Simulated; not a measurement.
Dispersion coefficients C6 (hartree bohr^6) between ground-configuration atoms and ions, from the Casimir-Polder integral (3/pi) of alpha_A(iw) alpha_B(iw). Method: scalar-relativistic Kohn-Sham, exchange-only LDA, spin-polarised, spherical densities, finite nucleus; open shells are filled with parallel spins first (spin-orbit coupling, left out, can overturn this in heavy ions); Fermi nuclear charge, rms radius of each element as measured or else 0.836 A^(1/3) + 0.57 fm; computed with a radial shooting solver on a logarithmic mesh with Libxc functionals. Response by self-consistent Sternheimer equations with the Hartree and adiabatic exchange-only LDA kernel, the relativistic mass of each level held fixed and spin-orbit coupling left out. For heavy and open-shell atoms this level of theory can miss by tens of per cent.

| C6 | Ti | Sb3+ | Pa3+ | Hs | Hs+ | Te3+ | Sg2+ | Gd+ |
|---|---|---|---|---|---|---|---|---|
| Ti | 1255 |  |  |  |  |  |  |  |
| Sb3+ | 198.8 | 48.67 |  |  |  |  |  |  |
| Pa3+ | 243.4 | 63.22 | 83.94 |  |  |  |  |  |
| Hs | 820.5 | 170.2 | 214.9 | 634.2 |  |  |  |  |
| Hs+ | 540.7 | 123.5 | 158.1 | 444.2 | 317.5 |  |  |  |
| Te3+ | 208.0 | 51.76 | 67.33 | 180.2 | 131.2 | 55.11 |  |  |
| Sg2+ | 411.4 | 95.62 | 123.1 | 340.9 | 244.7 | 101.6 | 189.0 |  |
| Gd+ | 885.9 | 156.5 | 195.1 | 617.1 | 417.3 | 164.6 | 319.1 | 640.6 |

Static polarisabilities (bohr^3): Ti ([Ar] 3d2 4s2) 108.8, Sb3+ ([Kr] 4d10 5s2) 10.14, Pa3+ ([Rn] 5f2) 13.42, Hs ([Rn] 5f14 6d6 7s2) 50.51, Hs+ ([Rn] 5f14 6d5 7s2) 29.35, Te3+ ([Kr] 4d10 5s2 5p1) 10.35, Sg2+ ([Rn] 5f14 6d3 7s1) 22.25, Gd+ ([Xe] 4f7 5d1 6s1) 69.04. The combination rule 2 Ca Cb / ((alpha_b/alpha_a) Ca + (alpha_a/alpha_b) Cb) gives 608.4 for Gd+-Hs, against 617.1 from the integral.

Time and hardware: 8 timed runs behind this took 1.4 to 4.9 s of wall time each (median 3.5 s), on one thread (processor not recorded).
